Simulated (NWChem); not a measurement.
|  | SMILES | formula | geometry optimised at |
|---|---|---|---|
| A | [NH]=[W](=[NH])([OH])[F] | WN2H3OF | PBE0/def2-SVP |
| B | [NH]=[Mo](=[S])([Cl])[Cl] | MoNHSCl2 | PBE0/def2-SVP |
| C | CN[Si@H](O)F | CH6FNOSi | PBE0/def2-SVP |
| D | [O]=[Ta]([OH])([OH])[OH] | TaH3O4 | PBE0/def2-SVP |

Question: Rank by dipole moment, lowest first, as NWChem gives it at M05-2X/def2-SVP; def2 core potentials past Kr. Flexible species stand in one conformer each, which need not be the lowest.

Answer: D (0.19 D), C (0.86 D), B (2.17 D), A (3.49 D)
